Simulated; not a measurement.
Os13+, configuration [Kr] 4d10 4f13.5 5s1.5 5p2 (fractional occupations, a model configuration). Method: non-relativistic Kohn-Sham, revPBE, spin-polarised, spherical densities, point nucleus; open shells are filled with parallel spins first (spin-orbit coupling, left out, can overturn this in heavy ions); relativity is left out, which matters for an element this heavy; computed with a radial shooting solver on a logarithmic mesh with Libxc functionals.

Local quantities along the radius. ELF = 1/(1 + alpha^2) is the electron localisation function; alpha = (tau - tau_W)/tau_unif compares the Pauli kinetic energy density with that of the uniform gas (summed over spins); s = |grad rho|/(2 (3 pi^2)^(1/3) rho^(4/3)) is the reduced gradient.

r (bohr)	ELF	alpha	s
0.0006627	1.000	0.02188	0.3736
0.0007593	1.000	0.02231	0.3755
0.0008699	0.999	0.02282	0.3775
0.0009966	0.999	0.02342	0.3800
0.001133	0.999	0.02408	0.3826
0.001298	0.999	0.02491	0.3857
0.001487	0.999	0.02589	0.3894
0.001703	0.999	0.02706	0.3936
0.001952	0.999	0.02847	0.3985
0.002236	0.999	0.03018	0.4041
0.002562	0.999	0.03227	0.4107
0.002935	0.999	0.03484	0.4182
0.003336	0.999	0.03784	0.4265
0.003821	0.998	0.04182	0.4366
0.004378	0.998	0.04691	0.4485
0.005016	0.997	0.05351	0.4622
0.005747	0.996	0.06221	0.4783
0.006584	0.995	0.07391	0.4969
0.007543	0.992	0.08999	0.5185
0.008642	0.987	0.1126	0.5433
0.009822	0.980	0.1428	0.5697
0.01125	0.965	0.1896	0.6007
0.01289	0.937	0.2596	0.6332
0.01477	0.882	0.3657	0.6643
0.01692	0.784	0.5246	0.6872
0.01939	0.640	0.7507	0.6909
0.02221	0.483	1.034	0.6604
0.02545	0.370	1.304	0.5849
0.02892	0.328	1.430	0.4803
0.03314	0.355	1.349	0.3672
0.03796	0.447	1.113	0.2916
0.04349	0.570	0.8683	0.2696
0.04983	0.671	0.6997	0.2919
0.05709	0.718	0.6271	0.3406
0.06541	0.701	0.6535	0.3982
0.07494	0.615	0.7907	0.4442
0.08517	0.491	1.019	0.4504
0.09758	0.386	1.261	0.3931
0.1118	0.379	1.281	0.2938
0.1281	0.476	1.050	0.2292
0.1467	0.612	0.7961	0.2410
0.1681	0.695	0.6624	0.3115
0.1926	0.681	0.6850	0.4087
0.2207	0.542	0.9195	0.4886
0.2508	0.355	1.347	0.4715
0.2873	0.285	1.585	0.3124
0.3292	0.401	1.223	0.1752
0.3771	0.597	0.8217	0.1817
0.4321	0.708	0.6419	0.2712
0.495	0.720	0.6238	0.3917
0.5672	0.649	0.7351	0.5281
0.6498	0.503	0.9936	0.6671
0.7385	0.355	1.348	0.7705
0.8461	0.280	1.605	0.8277
0.9694	0.310	1.491	0.8932
1.111	0.402	1.219	1.092
1.272	0.462	1.078	1.524
1.458	0.419	1.177	2.320
1.67	0.266	1.660	3.794
1.913	0.097	3.055	6.749
2.175	0.020	6.983	12.73
2.491	0.002	22.28	27.93
2.854	0.000	96.60	69.85

On this mesh the ELF has minima near r = 0.029, 0.11, 0.29, 0.85 bohr, which separate the shells, and maxima near 0.057 (0.72), 0.17 (0.70), 0.50 (0.72), 1.3 (0.46).

Run time: the calculation behind this needed 0.19 s of wall time on one thread of Arm Neoverse V2. The host was shared, so the time is rough.
